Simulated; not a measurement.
Input:

```yaml
crystal:
  periodic: [false, false, false]
  atoms:
    - { symbol: Ta, position_ang: [0.0, 0.0, 0.0] }
    - { symbol: "N", position_ang: [2.51, 0.0, 0.0] }
    - { symbol: H, position_ang: [3.04, -0.5118, 0.762] }
    - { symbol: H, position_ang: [3.04, 0.5118, -0.762] }
    - { symbol: O, position_ang: [0.0, 0.0, 2.02] }
    - { symbol: H, position_ang: [-0.2547, -0.9174, 2.3571] }
    - { symbol: O, position_ang: [0.0, 0.0, -2.02] }
    - { symbol: H, position_ang: [-0.6343, -0.71, -2.3571] }
    - { symbol: O, position_ang: [-1.01, 1.7493, 0.0] }
    - { symbol: H, position_ang: [-1.4859, 1.8638, 0.8834] }
    - { symbol: O, position_ang: [-1.01, -1.7493, 0.0] }
    - { symbol: H, position_ang: [-1.6563, -1.7655, 0.776] }
    - { symbol: F, position_ang: [0.7032, 1.7429, 1.2003] }
    - { symbol: H, position_ang: [1.9054, 1.1525, 0.7936] }
basis:
  gaussian: { orbitals: def2-SVP }
hamiltonian:
  xc: hf
relax:
  f_tol: 0.15
  max_steps: 25
  restrain:
    - { distance: [0, 12], at: 1.93, k: 30.0 }
    - { distance: [13, 1], at: 1.06, k: 30.0 }
    - { distance: [0, 1], at: 3.36, k: 30.0 }
    - { distance: [13, 12], at: 2.12, k: 30.0 }
output:
  orbitals: {}
```

Command:

```bash
$ dft run input.yaml --threads 4 --pin off --max-ram 5120MiB --backend cpu --events-out ev --progress --plain --runs-dir out
```

Hardware: 4 threads of Arm Neoverse V1, with other jobs on the host.

Roughly how long does this run take, and how much memory?

52 s, with a peak of 0.44 GiB, for 23 ionic steps.
